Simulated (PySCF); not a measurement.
Ra⁴³⁺: fine-structure interval

Ra⁴³⁺ [Kr] 4d9 [4d3/2^4 4d5/2^5, M_J = 5/2] → Ra⁴³⁺ [Kr] 4d9 [4d3/2^3 4d5/2^6, M_J = 3/2], as a difference of total energies. All numbers are calculated (PySCF 2.14, the two-component X2C-1e Hamiltonian, in an even-tempered Gaussian basis (16 s from 5.5 bohr⁻², ratio 2.8; 14 p from 7.2 bohr⁻², ratio 2.8; 9 d from 7.2 bohr⁻², ratio 2.8; 3 f from 32 bohr⁻², ratio 3)). Correlated levels: [Ar] 3d10 frozen; the 90 highest virtual spinors dropped. "Screened" scales the spin-orbit matrix elements by Boettger's factors to mimic the two-electron term; Breit and QED terms are absent.

```tsv
method	fine-structure interval (cm⁻¹)
GHF (screened spin-orbit)	361300
GMP2 (screened spin-orbit)	361830
GHF (bare spin-orbit)	408240
```
